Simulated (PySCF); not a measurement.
Cartesian coordinates in Å; atom numbers follow the order of the lines, from 1:
```xyz
17

N    -0.483    3.017   -0.627
C    -0.668    1.892   -0.429
C    -0.900    0.465   -0.194
C    -2.408    0.201   -0.268
F    -3.030    0.835    0.744
F    -2.640   -1.121   -0.130
C    -0.343    0.068    1.206
O     1.047   -0.073    1.118
Si    1.594   -0.487   -0.419
C    -0.113   -0.363   -1.237
H    -2.846    0.538   -1.223
H    -0.592    0.833    1.955
H    -0.823   -0.880    1.507
H     2.609    0.489   -0.897
H     2.153   -1.867   -0.464
H    -0.142    0.090   -2.237
H    -0.557   -1.369   -1.298
```

Geometry: PBE0-D3(BJ)/def2-SVP; GIAO shifts from PySCF 2.14, gas phase, non-relativistic, averaged over equivalent atoms.

At PBE0/pcSseg-1 (212 basis functions, 45 s wall time on 1 thread of an Arm Neoverse V1, shared host):
| atoms | δ (ppm) |
| --- | --- |
| N1 | 313.0 |
| C2 | 125.8 |
| C4 | 118.4 |
| C7 | 71.4 |
| C3 | 47.2 |
| C10 | 17.1 |
| F5 | -137.4 |
| F6 | -145.2 |
| O8 | 27.3 |
| Si9 | 9.4 |
| H11 | 5.99 |
| H14 | 5.21 |
| H15 | 5.08 |
| H12 | 4.46 |
| H13 | 3.96 |
| H17 | 1.44 |
| H16 | 1.15 |

Shifts are taken against calculated references (same method and geometry level): NH3 for ¹⁵N (265.67 ppm); ¹³C (184.41 ppm) and ²⁹Si (351.99 ppm) and ¹H (31.27 ppm) vs TMS; ¹⁹F (177.25 ppm) against CFCl3; ¹⁷O (334.56 ppm) against H2O.

Task: Predict the values at KT2/pcSseg-1 on the same geometry.

Result: 
```json
{"atoms": "N1", "δ at KT2/pcSseg-1": "289.9", "change": "-23.1"}
{"atoms": "C2", "δ at KT2/pcSseg-1": "113.9", "change": "-11.9"}
{"atoms": "C4", "δ at KT2/pcSseg-1": "119.2", "change": "+0.8"}
{"atoms": "C7", "δ at KT2/pcSseg-1": "73.3", "change": "+1.9"}
{"atoms": "C3", "δ at KT2/pcSseg-1": "49.7", "change": "+2.5"}
{"atoms": "C10", "δ at KT2/pcSseg-1": "19.0", "change": "+1.9"}
{"atoms": "F5", "δ at KT2/pcSseg-1": "-155.6", "change": "-18.2"}
{"atoms": "F6", "δ at KT2/pcSseg-1": "-165.3", "change": "-20.1"}
{"atoms": "O8", "δ at KT2/pcSseg-1": "36.5", "change": "+9.2"}
{"atoms": "Si9", "δ at KT2/pcSseg-1": "10.0", "change": "+0.6"}
{"atoms": "H11", "δ at KT2/pcSseg-1": "6.20", "change": "+0.21"}
{"atoms": "H14", "δ at KT2/pcSseg-1": "5.36", "change": "+0.15"}
{"atoms": "H15", "δ at KT2/pcSseg-1": "5.24", "change": "+0.16"}
{"atoms": "H12", "δ at KT2/pcSseg-1": "4.59", "change": "+0.13"}
{"atoms": "H13", "δ at KT2/pcSseg-1": "4.09", "change": "+0.13"}
{"atoms": "H17", "δ at KT2/pcSseg-1": "1.48", "change": "+0.04"}
{"atoms": "H16", "δ at KT2/pcSseg-1": "1.25", "change": "+0.10"}
```

References, each an isolated molecule treated in the same way: ¹⁵N (σref 264.30) vs NH3; TMS for ¹³C (σref 183.22) and ²⁹Si (σref 361.05) and ¹H (σref 31.18); ¹⁹F (σref 138.57) vs CFCl3; H2O for ¹⁷O (σref 330.66).

The largest change is at N1 (nitrile nitrogen). Cost: 212 basis functions, 61 s wall time on 1 thread of an Arm Neoverse V1, shared host. The order of the carbon signals changes between the two levels.

Unscaled 19F shifts against computed CFCl3 carry errors that often reach 10 to 50 ppm. Experimental scales use liquid or dissolved standards, which lie at an offset from isolated NH3 (liquid NH3: subtract about 20 ppm) and H2O (liquid H2O: subtract about 36 ppm). Unscaled 15N shifts of sp2 nitrogen come out 20 to 40 ppm too high even then.
